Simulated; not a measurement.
Born–Oppenheimer molecular dynamics of CH10FNSi (14 atoms, charge 0, multiplicity 1). It starts from a rough guess of a transition structure, not a stationary point.

All numbers below come from an electronic-structure code, UKS PBE/6-31G.

```yaml
ensemble: NVE (velocity Verlet)
time_step: 0.5 fs
steps_asked: 150
starting_velocities_drawn_for: 600 K
seed: 511392
```

Frames 1 fs apart, positions in Å, forces in eV/Å.

Velocities at 20.0 fs (Å/ps):

```
Si 3.66 -2.11 4.47
C -16.80 1.97 2.76
H 6.46 -30.35 6.37
H -17.56 -24.59 9.13
H -24.43 0.28 2.70
H -2.71 24.01 54.33
F 2.58 5.75 -1.70
H 6.60 -10.08 89.20
N 4.22 -2.57 -13.77
H -7.15 -15.86 -2.51
H -2.69 15.25 -31.95
H 6.72 18.39 -6.98
H -4.97 -11.06 -25.29
H 30.75 -3.40 -29.09
```

```xyz
14
Properties=species:S:1:pos:R:3:forces:R:3 time_fs=20.0 energy_less_start_eV=-0.493 T=915
Si -1.450 -0.118 -0.160 -1.65 -0.42 2.75
C -0.051 0.023 1.415 -1.68 -0.24 -0.58
H -1.437 -1.018 -1.316 0.75 -0.54 -1.09
H -2.125 -1.261 0.686 -0.14 0.04 0.17
H -2.733 0.720 -0.312 0.63 0.22 0.11
H 0.569 0.722 -1.248 1.01 0.34 0.08
F -0.434 1.177 -1.334 -0.85 1.03 -0.16
H 1.379 -0.401 0.080 0.46 1.30 -2.24
N 1.526 -0.034 -0.967 0.38 -2.43 2.21
H 0.693 0.822 1.282 0.22 -0.20 0.39
H 0.257 -1.040 1.507 0.80 0.14 -0.31
H -0.575 0.102 2.402 -0.13 0.60 -0.72
H 1.331 -0.863 -1.510 -0.72 -0.92 -0.77
H 2.511 0.076 -1.156 0.93 1.08 0.16
14
Properties=species:S:1:pos:R:3:forces:R:3 time_fs=21.0 energy_less_start_eV=-0.333 T=814
Si -1.447 -0.120 -0.155 -2.12 -0.68 2.45
C -0.068 0.025 1.417 -1.30 -0.07 -1.18
H -1.427 -1.051 -1.314 0.75 -0.25 -0.76
H -2.143 -1.285 0.696 0.01 0.28 0.03
H -2.754 0.722 -0.309 0.89 0.05 0.11
H 0.572 0.747 -1.194 1.12 0.16 -0.21
F -0.432 1.183 -1.335 -0.91 0.99 -0.02
H 1.388 -0.404 0.157 0.65 1.36 -3.63
N 1.530 -0.037 -0.980 1.24 -2.77 2.89
H 0.687 0.806 1.281 0.28 0.06 0.32
H 0.258 -1.024 1.474 0.70 -0.20 -0.10
H -0.570 0.123 2.392 -0.38 0.47 -0.20
H 1.323 -0.878 -1.539 -0.57 -0.19 -0.12
H 2.545 0.078 -1.184 -0.36 0.80 0.44
14
Properties=species:S:1:pos:R:3:forces:R:3 time_fs=22.0 energy_less_start_eV=-0.178 T=715
Si -1.444 -0.123 -0.149 -2.44 -0.99 2.03
C -0.087 0.027 1.419 -0.80 0.00 -1.78
H -1.409 -1.086 -1.320 0.73 0.08 -0.37
H -2.161 -1.306 0.706 0.15 0.47 -0.09
H -2.767 0.723 -0.305 1.05 -0.06 0.11
H 0.585 0.774 -1.141 1.03 0.00 -0.52
F -0.430 1.190 -1.337 -0.77 0.88 0.13
H 1.403 -0.395 0.199 0.70 1.18 -4.14
N 1.536 -0.043 -0.991 1.84 -2.84 2.82
H 0.683 0.790 1.284 0.28 0.26 0.24
H 0.265 -1.011 1.440 0.54 -0.38 0.11
H -0.567 0.148 2.380 -0.63 0.32 0.35
H 1.310 -0.894 -1.568 -0.34 0.56 0.49
H 2.575 0.087 -1.208 -1.33 0.52 0.61
14
Properties=species:S:1:pos:R:3:forces:R:3 time_fs=23.0 energy_less_start_eV=-0.154 T=701
Si -1.442 -0.126 -0.143 -2.59 -1.27 1.60
C -0.106 0.029 1.419 -0.23 -0.04 -2.18
H -1.385 -1.120 -1.329 0.68 0.40 0.01
H -2.178 -1.323 0.715 0.25 0.60 -0.19
H -2.769 0.724 -0.299 1.10 -0.12 0.09
H 0.607 0.801 -1.094 0.76 -0.15 -0.84
F -0.428 1.197 -1.339 -0.49 0.73 0.31
H 1.425 -0.375 0.202 0.68 0.91 -4.25
N 1.542 -0.050 -1.000 2.03 -2.61 2.69
H 0.682 0.776 1.288 0.21 0.37 0.16
H 0.278 -1.000 1.407 0.31 -0.34 0.33
H -0.571 0.177 2.372 -0.78 0.17 0.71
H 1.293 -0.906 -1.593 -0.13 1.09 0.90
H 2.593 0.101 -1.226 -1.82 0.27 0.65
14
Properties=species:S:1:pos:R:3:forces:R:3 time_fs=24.0 energy_less_start_eV=-0.329 T=813
Si -1.441 -0.129 -0.136 -2.58 -1.49 1.22
C -0.125 0.030 1.417 0.30 -0.11 -2.21
H -1.355 -1.150 -1.339 0.61 0.65 0.32
H -2.192 -1.335 0.723 0.32 0.68 -0.27
H -2.761 0.724 -0.293 1.06 -0.12 0.06
H 0.637 0.827 -1.055 0.40 -0.31 -1.16
F -0.427 1.204 -1.340 -0.14 0.58 0.49
H 1.453 -0.346 0.164 0.61 0.57 -3.99
N 1.550 -0.059 -1.007 1.89 -2.05 2.58
H 0.684 0.766 1.294 0.05 0.37 0.09
H 0.294 -0.994 1.377 0.02 -0.14 0.55
H -0.582 0.207 2.370 -0.75 -0.03 0.69
H 1.275 -0.907 -1.609 0.01 1.29 1.07
H 2.594 0.118 -1.238 -1.80 0.09 0.56
14
Properties=species:S:1:pos:R:3:forces:R:3 time_fs=25.0 energy_less_start_eV=-0.647 T=1015
Si -1.441 -0.133 -0.128 -2.43 -1.65 0.90
C -0.144 0.032 1.414 0.75 -0.09 -1.87
H -1.318 -1.175 -1.345 0.53 0.82 0.55
H -2.203 -1.339 0.728 0.35 0.70 -0.32
H -2.744 0.723 -0.286 0.91 -0.06 0.01
H 0.671 0.850 -1.026 0.00 -0.47 -1.44
F -0.426 1.212 -1.342 0.21 0.46 0.65
H 1.487 -0.311 0.088 0.44 0.07 -2.90
N 1.559 -0.070 -1.012 1.48 -1.12 2.07
H 0.685 0.760 1.301 -0.17 0.30 0.03
H 0.310 -0.988 1.353 -0.26 0.12 0.75
H -0.600 0.237 2.374 -0.54 -0.28 0.32
H 1.256 -0.895 -1.616 0.04 1.17 0.97
H 2.578 0.136 -1.245 -1.30 0.02 0.29
14
Properties=species:S:1:pos:R:3:forces:R:3 time_fs=26.0 energy_less_start_eV=-0.839 T=1133
Si -1.442 -0.137 -0.120 -2.15 -1.77 0.64
C -0.163 0.034 1.409 1.09 0.03 -1.32
H -1.276 -1.191 -1.346 0.44 0.92 0.70
H -2.211 -1.338 0.730 0.35 0.67 -0.34
H -2.717 0.722 -0.279 0.66 0.06 -0.04
H 0.704 0.868 -1.012 -0.39 -0.59 -1.61
F -0.425 1.220 -1.343 0.52 0.37 0.74
H 1.526 -0.276 -0.014 0.11 -0.78 0.19
N 1.569 -0.081 -1.016 0.88 0.29 -0.03
H 0.685 0.756 1.308 -0.39 0.21 -0.03
H 0.323 -0.981 1.335 -0.50 0.30 0.90
H -0.624 0.264 2.382 -0.27 -0.53 -0.20
H 1.239 -0.873 -1.613 -0.05 0.72 0.59
H 2.549 0.153 -1.249 -0.32 0.10 -0.17
14
Properties=species:S:1:pos:R:3:forces:R:3 time_fs=27.0 energy_less_start_eV=-0.533 T=940
Si -1.444 -0.142 -0.112 -1.75 -1.86 0.44
C -0.180 0.035 1.403 1.33 0.22 -0.76
H -1.231 -1.199 -1.340 0.35 0.96 0.77
H -2.215 -1.329 0.728 0.31 0.58 -0.33
H -2.684 0.721 -0.273 0.34 0.24 -0.11
H 0.734 0.880 -1.013 -0.73 -0.69 -1.62
F -0.423 1.228 -1.343 0.79 0.30 0.77
H 1.565 -0.249 -0.112 -0.21 -1.95 6.04
N 1.580 -0.092 -1.020 0.14 2.14 -4.63
H 0.681 0.754 1.315 -0.57 0.15 -0.10
H 0.332 -0.971 1.326 -0.65 0.36 0.98
H -0.650 0.286 2.387 -0.01 -0.74 -0.66
H 1.220 -0.844 -1.605 -0.27 -0.01 -0.01
H 2.518 0.172 -1.255 0.93 0.30 -0.78
14
Properties=species:S:1:pos:R:3:forces:R:3 time_fs=28.0 energy_less_start_eV=-0.218 T=747
Si -1.446 -0.147 -0.104 -1.27 -1.90 0.25
C -0.197 0.037 1.396 1.47 0.43 -0.30
H -1.181 -1.197 -1.327 0.25 0.94 0.78
H -2.216 -1.316 0.723 0.22 0.44 -0.28
H -2.648 0.722 -0.268 -0.03 0.46 -0.18
H 0.757 0.886 -1.029 -0.97 -0.75 -1.44
F -0.421 1.236 -1.343 0.99 0.25 0.73
H 1.602 -0.240 -0.154 -0.20 -2.47 9.35
N 1.591 -0.101 -1.028 -0.55 3.45 -6.89
H 0.672 0.754 1.321 -0.67 0.16 -0.16
H 0.335 -0.959 1.327 -0.71 0.26 1.01
H -0.676 0.301 2.386 0.16 -0.87 -0.92
H 1.199 -0.816 -1.596 -0.56 -0.85 -0.67
H 2.495 0.194 -1.268 1.87 0.46 -1.28
14
Properties=species:S:1:pos:R:3:forces:R:3 time_fs=29.0 energy_less_start_eV=-0.659 T=1020
Si -1.448 -0.153 -0.096 -0.78 -1.85 0.08
C -0.212 0.040 1.390 1.49 0.61 0.04
H -1.130 -1.187 -1.306 0.16 0.85 0.72
H -2.216 -1.298 0.716 0.09 0.24 -0.19
H -2.612 0.728 -0.264 -0.38 0.68 -0.25
H 0.771 0.885 -1.059 -1.08 -0.77 -1.11
F -0.419 1.244 -1.343 1.10 0.21 0.65
H 1.638 -0.254 -0.112 -0.20 -1.63 4.66
N 1.601 -0.108 -1.040 -0.46 3.38 -1.99
H 0.656 0.756 1.326 -0.68 0.23 -0.23
H 0.331 -0.943 1.337 -0.68 0.04 0.98
H -0.700 0.308 2.377 0.22 -0.90 -0.95
H 1.173 -0.795 -1.594 -0.70 -1.42 -1.04
H 2.490 0.220 -1.293 1.88 0.32 -1.38
14
Properties=species:S:1:pos:R:3:forces:R:3 time_fs=30.0 energy_less_start_eV=-1.001 T=1239
Si -1.451 -0.160 -0.088 -0.36 -1.65 -0.09
C -0.226 0.042 1.383 1.45 0.73 0.20
H -1.077 -1.168 -1.279 0.08 0.71 0.60
H -2.214 -1.278 0.707 -0.09 -0.01 -0.07
H -2.580 0.741 -0.263 -0.62 0.83 -0.30
H 0.775 0.876 -1.099 -1.09 -0.71 -0.68
F -0.416 1.253 -1.343 1.16 0.17 0.51
H 1.672 -0.283 -0.025 -0.36 -0.57 -0.80
N 1.612 -0.113 -1.052 0.25 2.73 2.56
H 0.634 0.759 1.328 -0.59 0.35 -0.28
H 0.320 -0.927 1.356 -0.56 -0.25 0.90
H -0.723 0.306 2.359 0.16 -0.81 -0.73
H 1.140 -0.787 -1.602 -0.40 -1.31 -0.80
H 2.503 0.249 -1.331 0.96 -0.20 -1.01
14
Properties=species:S:1:pos:R:3:forces:R:3 time_fs=31.0 energy_less_start_eV=-0.941 T=1204
Si -1.454 -0.168 -0.080 -0.12 -1.26 -0.24
C -0.239 0.045 1.376 1.38 0.72 0.19
H -1.023 -1.143 -1.246 0.02 0.50 0.40
H -2.214 -1.258 0.697 -0.29 -0.29 0.07
H -2.554 0.761 -0.264 -0.70 0.85 -0.32
H 0.768 0.861 -1.146 -1.02 -0.55 -0.23
F -0.412 1.261 -1.342 1.18 0.13 0.36
H 1.702 -0.318 0.055 -0.46 0.11 -3.49
N 1.622 -0.116 -1.064 0.71 1.94 3.68
H 0.607 0.766 1.328 -0.42 0.48 -0.33
H 0.304 -0.914 1.384 -0.38 -0.52 0.78
H -0.744 0.297 2.333 -0.02 -0.62 -0.31
H 1.103 -0.792 -1.617 0.33 -0.66 -0.13
H 2.524 0.276 -1.379 -0.22 -0.83 -0.43
```

Of the whole run (75 fs, mean temperature of the second half 1243 K): The conserved energy stayed within 1 meV per atom of its start (net change 0.047 meV per atom), so the integration is sound. The system heated up, since it started high on the potential surface and ran downhill. A run of 0.075 ps of so small a system gives no equilibrium averages. The orbitals stay closed-shell, which can raise the energy where a bond breaks towards radicals; this wasn't checked here. Limits of this set-up: no polarisation functions.

The run took 10 min on 1 thread of Intel(R) Xeon(R) Platinum 8375C CPU @ 2.90GHz (Ice Lake), on a shared host, peak memory 0.15 GiB.
